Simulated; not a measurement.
`NC#C[SeH]` and `CSC#C[SeH]` differ in one atom or group.

PBE0-D4/def2-TZVP geometries, multiplicity 1. Each molecule was computed in one conformer, which needn't be the lowest.

Scalar relativity is left out up to krypton.

```json
{"property": "LUMO energy (PBE0/def2-TZVPP) / eV", "`NC#C[SeH]`": "0.22"}
{"property": "HOMO energy (PBE0/def2-TZVPP) / eV", "`NC#C[SeH]`": "-6.33"}
{"property": "HOMO–LUMO gap (B3LYP/def2-TZVPP) / eV", "`NC#C[SeH]`": "6.06"}
{"property": "HOMO energy (PBE/def2-TZVPP) / eV", "`NC#C[SeH]`": "-5.23"}
{"property": "LUMO energy (ωB97M-V/def2-TZVPP) / eV", "`NC#C[SeH]`": "2.03"}
{"property": "LUMO energy (B3LYP/def2-TZVPP) / eV", "`NC#C[SeH]`": "-0.05"}
```

Task: Give the same properties after the change, and the shifts. (Estimate.)

Result: The calculation gave: 
```
                             property  `CSC#C[SeH]`  shift
   LUMO energy (PBE0/def2-TZVPP) / eV         -0.30  -0.52
   HOMO energy (PBE0/def2-TZVPP) / eV         -6.54  -0.21
HOMO–LUMO gap (B3LYP/def2-TZVPP) / eV          5.77  -0.29
    HOMO energy (PBE/def2-TZVPP) / eV         -5.43  -0.20
LUMO energy (ωB97M-V/def2-TZVPP) / eV          1.65  -0.38
  LUMO energy (B3LYP/def2-TZVPP) / eV         -0.54  -0.49
```

With PBE0 the HOMO falls by 0.21 eV and the LUMO falls by 0.52 eV, so the gap narrows by about 0.31 eV. PBE moves the HOMO by -0.20 eV and ωB97M-V by -0.16 eV. The zero-point energy changes by 32.8 kJ/mol with +6 modes.

B3LYP here is the variant with VWN-RPA as its local correlation; programs differ in this.

Spin–orbit coupling is left out; it splits and shifts lone-pair levels of the heavy atoms by tenths of an eV.

Positive LUMOs are unbound, so they and the gaps depend on the basis.

Wall-clock times of runs on species here (7 to 9 atoms): PBE0-D4/def2-TZVPP single point (2 runs), 3.3 to 4.4 s each; B97M-V/def2-TZVPP single point (2 runs), 6.5 to 9.5 s each; wB97M-V/def2-TZVPP single point (2 runs), 8 to 12 s each; PBE0-D4/def2-TZVP relaxation (2 runs), 20 to 37 s each; PBE0-D4/def2-TZVP vibrational analysis (2 runs), 81 s to 2.4 min each. They ran on 2 to 4 threads of AMD EPYC 7B13 (where recorded). Some hosts were shared with other jobs. The program was a development build.
